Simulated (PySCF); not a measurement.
Br2Si, charge +2, singlet, geometry from GFN2-xTB of the parent state (a state made from the parent by changing its charge).

Input for PySCF:
```python
from pyscf import gto, scf, dft

mol = gto.Mole()
mol.atom = '''
    Si   -0.01521577   -0.00237586    0.77983544
    Br    1.07276535   -1.63797801   -0.14008693
    Br   -1.06667904    1.63892835   -0.17184725
'''
mol.basis = '6-31g**'
mol.charge = 2
mol.verbose = 5
mol.build()

mf = dft.RKS(mol)
mf.xc = 'tpss'
mf.kernel()
```

### Question
What does this run give for the number of basis functions, HOMO energy, HOMO-LUMO gap, nuclear repulsion energy?

### Answer

```
Item                            Result
-------------------------  -----------
number of basis functions           82
HOMO energy                  -19.91 eV
HOMO-LUMO gap                  1.22 eV
nuclear repulsion energy   404.7162 Eh
```
